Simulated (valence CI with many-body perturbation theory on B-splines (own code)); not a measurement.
# Valence orbitals of Cm LVI

Level of theory: valence CI with perturbative core correlation (CI+MBPT): five valence electrons over a frozen Dirac-Fock core [Kr], a basis of 7 s, 7 p, 8 d, 6 f, 4 g, 1 h functions for each j, with the one-electron correlation potential Σ1 (screened to all orders), the two-electron term Σ2, the three-electron term Σ3, Breit, model QED; selected single and double excitations, second order for the rest (own B-spline code, finite nucleus).

The last digits are not significant, and no measured levels were compared; by estimate large intervals hold to a few tenths of a per cent, small ones and those within an open d or f shell to about a per cent. The list stops below the first excitations out of the core. Only levels of the ground parity were solved; by the run's estimate the other parity begins above the list, which can be wrong where configurations are misplaced.

These are the spectroscopic orbitals of the CI (the correlating ones are not listed), shaped by the core and the other valence electrons. h is the expectation value of the core's Dirac-Fock operator, without the valence repulsion; Σ1 is computed up to l = 3 at one energy for each symmetry, that of its lowest orbital but kept below the first core excitation, so for empty shells it is not the orbital's own correlation shift; Breit and QED include the response of the core.

```tsv
Orbital	h (hartree)	Σ1 (cm⁻¹)	Breit (cm⁻¹)	QED (cm⁻¹)	⟨r⟩ (bohr)
5s1/2	-97.253	-12874	16562	12390	0.4811
6s1/2	-63.836	-5205	8792	6715	0.7324
7s1/2	-45.148	-2737	5116	4000	1.039
5p1/2	-94.224	-13378	25266	1600	0.4817
6p1/2	-62.181	-5561	13730	889	0.7370
7p1/2	-44.147	-2964	8014	537	1.048
5p3/2	-87.951	-10619	12676	2167	0.5188
6p3/2	-58.8	-4671	7091	1225	0.7811
7p3/2	-42.114	-2553	4883	748	1.099
4d3/2	-138.13	-25527	26179	-1838	0.2881
5d3/2	-83.444	-12569	11724	-658	0.5102
6d3/2	-56.321	-5816	6386	-341	0.7837
4d5/2	-135.3	-23905	16473	-473	0.2956
5d5/2	-82.153	-12211	7519	-67.4	0.5192
6d5/2	-55.61	-5607	4141	-21.8	0.7945
4f5/2	-124.63	-50163	9692	-1913	0.2662
5f5/2	-77.483	-12293	4353	-728	0.5004
4f7/2	-123.77	-41595	3571	-1307	0.2694
5f7/2	-77.072	-11577	1724	-457	0.5039
5g7/2	-73.552		99	-361	0.4626
5g9/2	-73.391		-625	-242	0.4644
```

Among the shells of the start configuration 4d5, Σ1 is largest in size for 4d3/2, where it is 0.084 % of h.

Lowest root of each symmetry, sizes in configuration state functions:

```tsv
J	Parity	Roots	Reference	Variational	Second order	Change by selected CI (cm⁻¹)	Change by second order (cm⁻¹)
1/2	even	4	77	21404	181265	-11576	-23
3/2	even	6	141	25368	419659	-10199	-60
5/2	even	8	183	25957	486332	-10142	-94
7/2	even	6	192	24639	456266	-9985	-172
9/2	even	5	181	24624	551411	-10551	-204
11/2	even	3	150	25117	401305	-10115	-69
13/2	even	1	112	19713	323389	-10138	-30
```

Run time: the calculation behind this took 5.8 min of wall time on one thread of Intel Xeon Platinum 8259CL (Skylake/Cascade Lake). The host was shared with other jobs, which can slow a run.
